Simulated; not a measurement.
`[F][Ti]([Cl])([Cl])[Cl]` + `B[SiH](C)S` → `[F][Ti]([SH])([Cl])[Cl]` + `B[SiH](C)Cl` at 500 K and 1 bar (redistribution).

Gas-phase electronic energies from the program, PBE0-D4/def2-TZVP geometries. CCSD(T)/CBS adds triple-zeta CCSD(T) − MP2 to the extrapolated MP2 energy (def2 sets, frozen cores). For Ti outer-core shells are correlated without core-valence functions, which leaves a few kJ/mol of doubt a bond. Scalar relativity is left out up to krypton. Each species was taken in one conformer, which may not be the lowest.

| species | CCSD(T)/CBS energy (Eh) | H − E (kJ/mol) | S (J/(mol·K)) |
| --- | --- | --- | --- |
| `[F][Ti]([Cl])([Cl])[Cl]` | -2328.31134 | 58.0 | 403.1 |
| `B[SiH](C)S` | -753.91453 | 247.4 | 424.7 |
| `[F][Ti]([SH])([Cl])[Cl]` | -2266.88295 | 83.0 | 442.9 |
| `B[SiH](C)Cl` | -815.33808 | 222.2 | 405.5 |

H − E and S are ideal-gas, rigid-rotor, harmonic terms from PBE0-D4/def2-TZVP, for one conformer and one mirror image of each species. 1 Eh = 2625.50 kJ/mol, R = 8.31446 J/(mol·K).

**Question.** By hand: ΔE, ΔH, ΔS and ΔG.

**Answer.** ΔE = (-2266.88295) + (-815.33808) − (-2328.31134) − (-753.91453) = 0.00484 Eh = 12.7 kJ/mol. Δ(H − E) = 83.0 + 222.2 − 58.0 − 247.4 = -0.2, so ΔH = 12.5 kJ/mol. ΔS = 442.9 + 405.5 − 403.1 − 424.7 = 20.6 J/(mol·K). ΔG = 12.5 − 500 × (20.6)/1000 = 2.2 kJ/mol.

**Question.** By hand: the equilibrium constant, and the temperature at which ΔG would vanish if ΔH and ΔS stayed fixed.

**Answer.** log₁₀ K = −ΔG/(RT ln 10) = -0.2. ΔG = 0 at ΔH/ΔS = 607 K.

TΔS isn't small against ΔH here. The sign of ΔG lies within the doubt. A doubt of 5 kJ/mol in ΔE shifts log₁₀ K by 0.5 here. Other conformers and mirror images would add mixing entropy, several J/(mol·K) or more a flexible species. Modes under 60 cm⁻¹, often nearly free rotors, make the harmonic entropy too high. These are equilibria of isolated gas molecules and say nothing of rates. Largest T1 diagnostic: 0.026 (customary marks: 0.02 for closed shells, 0.045 for open ones).

Wall-clock times of runs on species here (5 to 11 atoms): PBE0-D4/def2-TZVP relaxation (4 runs), 11 s to 1.8 min each; PBE0-D4/def2-TZVP vibrational analysis (4 runs), 64 s to 5.8 min each. They ran on 2 to 4 threads of various Arm Neoverse and Intel Xeon processors (where recorded). Some hosts were shared with other jobs. The program was a development build.
